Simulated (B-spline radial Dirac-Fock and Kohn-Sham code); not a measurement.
Auger decay of the 4d3/2 hole in No⁴⁺

System: the No⁴⁺ ion in the configuration [Rn] 5f12.

The computed values come from an atomic code on a B-spline grid: a relativistic independent-particle model: LDA orbitals of the hole state, radiative multipoles to third order, Auger rates from the Coulomb interaction with a continuum orbital, Dirac-Fock energies. Kinetic energies are configuration averages from the vacuum level; the two-hole energies are estimated from single-hole states.

```tsv
transition	kinetic energy (eV)	width (meV)	share (%)
N4-N6O2	–	804	12.7
N4-N6O3	–	896	14.2
N4-N6O4	–	904	14.3
N4-N6O5	–	938	14.8
N4-N7O4	–	943	14.9
N4-N6P1	–	182	2.9
N4-N6P2	–	147	2.3
N4-O1O4	408.3	83.6	1.3
N4-N6P3	–	135	2.1
N4-N6O6	–	92.0	1.5
N4-N6O7	–	87.8	1.4
N4-O3O4	606.3	127	2.0
N4-O4O4	737.8	86.2	1.4
N4-O4O5	753.9	166	2.6
N4-O4O6	903.0	86.5	1.4
N4-O4O7	904.9	119	1.9
```

A dash stands for an energy that rests on an unreliable hole state.

Coster-Kronig rates are the weakest part of this model and often come out 1.5 to 2.5 times too large. Channels within a few eV of threshold rest on estimated energies and may be closed in reality. The listed channels hold 92 % of the non-radiative rate. Summed by principal shells, of 6.33 eV in all: NNO 76.9 %, NOO 14.3 %, NNP 7.8 %, NOP 1.0 %.
